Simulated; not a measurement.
# The atomisation energy (no zero-point term) down a group: B to In

Gas-phase molecules, one atom swapped for its congeners: C3H10BN `BN(C)CC`; C3H10AlN `CC[N](C)[AlH2]`; C3H10GaN `CC[N](C)[GaH2]`; C3H10InN `CC[N](C)[InH2]`. All are singlets with charge 0.

Shapes, held fixed at every level: PBE0-D4/def2-TZVP. Flexible molecules stand in one conformer, not always the lowest. Programs: an electronic-structure code. Values in eV.

```json
{"level": "HF/def2-SVP", "C3H10BN": "45.47", "C3H10AlN": "41.96", "C3H10GaN": "40.78", "C3H10InN": "39.20"}
{"level": "PBE-D4/def2-TZVPP", "C3H10BN": "60.67", "C3H10AlN": "56.66", "C3H10GaN": "55.67", "C3H10InN": "54.29"}
{"level": "B3LYP-D4/def2-TZVPP", "C3H10BN": "59.87", "C3H10AlN": "56.06", "C3H10GaN": "54.89", "C3H10InN": "53.48"}
{"level": "r2SCAN0-D4/def2-TZVPP", "C3H10BN": "59.11", "C3H10AlN": "55.35", "C3H10GaN": "54.31", "C3H10InN": "52.86"}
{"level": "B2PLYP/def2-TZVPP", "C3H10BN": "59.15", "C3H10AlN": "55.37", "C3H10GaN": "54.28", "C3H10InN": "52.82"}
{"level": "CCSD/def2-TZVPP", "C3H10BN": "57.49", "C3H10AlN": "53.95", "C3H10GaN": "53.06", "C3H10InN": "51.59"}
{"level": "CCSD(T)/def2-TZVPP", "C3H10BN": "58.19", "C3H10AlN": "54.62", "C3H10GaN": "53.75", "C3H10InN": "52.31"}
```

At CCSD(T)/def2-TZVPP the atomisation energy falls at every step, from 58.19 to 52.31 eV. Every level shows the same order. For atoms past krypton def2 sets carry core potentials with scalar relativity. Relativity is left out for Ga. Outer-core shells of Ga, In are correlated, in sets that cover them unevenly. Spin-orbit coupling, which grows down the group, is left out (summed over each molecule's free atoms 0.01, 0.02, 0.08, 0.19 eV). Coupled cluster in double- or triple-zeta sets underbinds by a few per cent against its basis-set limit. CCSD also lacks the triples, which bind further.

Time and hardware: 24 timed runs behind this (inputs of 15 atoms) took 2.1 s to 14 min of wall time each (median 6 s), on 4 to 8 threads of various Arm Neoverse and Intel Xeon processors (where recorded). For example: PBE-D4/def2-TZVPP single point (4 runs), 2.1 to 12 s each; r2SCAN0-D4/def2-TZVPP single point (4 runs), 4.1 to 14 s each; CCSD(T)/def2-SVP single point (4 runs), 6 to 16 s each; CCSD(T)/def2-TZVPP single point (4 runs), 4.3 to 14 min each. This isn't a like-for-like benchmark. Some hosts were shared with other jobs. The program was a development build.
